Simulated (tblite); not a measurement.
Species: C₅H₁₀OSi₂.
SMILES with atom numbers: `[CH2:1]=[CH:2][CH2:3][C:4](=[C:5]=[O:6])[SiH2:7][SiH3:8]` (hydrogens: H9, H10 on C1; H11 on C2; H12, H13 on C3; H14, H15 on Si7; H16, H17, H18 on Si8)

Geometry (GFN2-xTB, Å), atoms numbered from 1 in this order:
```
atom  x, y, z in Å
C1     1.149    1.596    1.465
C2     1.468    0.393    1.025
C3     1.570    0.027   -0.423
C4     0.522   -1.002   -0.781
C5     0.724   -2.271   -0.860
O6     0.804   -3.432   -0.974
Si7   -1.268   -0.418   -0.988
Si8   -2.193    0.284    1.015
H9     1.077    1.822    2.515
H10    0.962    2.413    0.788
H11    1.655   -0.417    1.718
H12    1.428    0.915   -1.043
H13    2.564   -0.382   -0.627
H14   -1.180    0.646   -2.004
H15   -2.000   -1.525   -1.613
H16   -2.043    1.727    1.222
H17   -3.634    0.014    1.042
H18   -1.611   -0.380    2.184
```

Computed values, GFN2-xTB/tblite, gas phase, harmonic and unscaled. The method is semi-empirical: single wavenumbers can be off by several per cent or more. Modes of hydrogen on silicon can be 10 to 20 % off. One conformer, not necessarily the lowest.

Harmonic wavenumbers (cm⁻¹): 25.3, 40.6, 72.6, 92.4, 108.8, 118.0, 171.2, 220.6, 363.4, 368.9, 405.1, 428.6, 436.1, 463.4, 476.2, 540.3, 588.9, 592.0, 683.3, 705.5, 772.7, 806.7, 810.0, 821.0, 891.4, 899.9, 959.2, 1018.0, 1037.5, 1124.6, 1197.6, 1265.5, 1300.7, 1398.7, 1414.1, 1468.2, 1710.2, 2162.2, 2214.5, 2227.2, 2240.2, 2244.3, 2249.3, 2951.8, 2972.3, 3056.1, 3097.3, 3126.8.

A = 1498, B = 1079, C = 739.1 MHz; mass 142.027 u (most abundant isotopes); point group C1, symmetry number 1.

What is the zero-point energy?

Half the sum of the wavenumbers: 27170 cm⁻¹ = 77.68 kcal/mol.

What is S at 350 K and 1 bar for an ideal gas of classical rigid rotors and harmonic oscillators?

Translation 41.59, rotation 30.45, vibration 46.12: S = 118.2 cal/(mol K).

And Cp and H(350 K) − H(0)?

Cp = 49.05 cal/(mol K), of which vibrations give 41.10 (their classical limit is 48 R = 95.4); H(350 K) − H(0) = 10.60 kcal/mol without the zero-point energy, 7.81 from vibrations.

Which modes carry the vibrational entropy at 350 K?

25.3 cm⁻¹: 6.49; 40.6 cm⁻¹: 5.55; 72.6 cm⁻¹: 4.40; 92.4 cm⁻¹: 3.92; 108.8 cm⁻¹: 3.60; 118.0 cm⁻¹: 3.44 cal/(mol K); the other 42 give 18.72 together.

What must be added to the electronic energy to get the Gibbs energy at 350 K and 1 bar?

ZPE + [H(350 K) − H(0)] − T·S = 77.68 + 10.60 − 41.36 = 46.92 kcal/mol.

Hindered rotation and anharmonicity are outside this model. Other conformers, if any are populated, would add a mixing term that is left out. The structure is chiral; the term R ln 2 for an equal mix with its mirror image is left out.

Cost: the GFN2-xTB harmonic vibrations run behind this (18 atoms in its input) took 1.3 s of wall time on one thread of Arm Neoverse N1. The host was shared with other jobs.
